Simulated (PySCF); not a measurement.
All values below come from M06-2X/def2-TZVP // B3LYP-D3(BJ)/def2-SVP (PySCF). All species are isolated molecules in the gas phase. One relaxed conformer stands for a flexible species; it need not be the lowest. Delta-SCF ions had no search for a lower state. Excitations are Tamm–Dancoff values on a coarser integration grid. The basis has no diffuse functions, so Rydberg states are missing or too high.

Reference species: [B(CH3)3(H2O)] (neutral, multiplicity 1).

The S1 oscillator strength is 0.014. The vertical ionisation energy (Delta-SCF) is 10.07 eV, the HOMO–LUMO gap is 9.65 eV and the S1 excitation (TDA) comes out as 7.00 eV.

Changed species: [B(CH3)3(H2S)] (adduct with H2S; the reference has adduct with H2O).

Q: What does the change do to the S1 oscillator strength, vertical ionisation energy (Delta-SCF), HOMO–LUMO gap and S1 excitation (TDA)?

A: the S1 oscillator strength falls by 0.014, to 0.000; the vertical ionisation energy (Delta-SCF) rises by 0.08 eV, to 10.15 eV; the HOMO–LUMO gap drops by 0.09 eV, to 9.56 eV; the S1 excitation (TDA) falls by 1.12 eV, to 5.88 eV.
